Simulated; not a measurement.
Input:

Input:
```yaml
crystal:
  periodic: [false, false, false]
  atoms:
    - {symbol: S, position_ang: [0.00303761, -0.00614235, 0.36569188]}
    - {symbol: O, position_ang: [0.01672100, 1.24449272, -0.34505602]}
    - {symbol: O, position_ang: [-0.02279623, -1.23220801, -0.38632774]}
basis:
  gaussian:
    orbitals: def2-TZVP
hamiltonian:
  xc: b3lyp
  dispersion: d3bj
phonons: {temperatures: {t_min: 298.15, t_max: 298.15, t_step: 100}}
```

Task: Which total energy does the run end on?

Result: -548.72476 Eh (B3LYP-D3(BJ)/def2-TZVP). The basis has 99 functions.
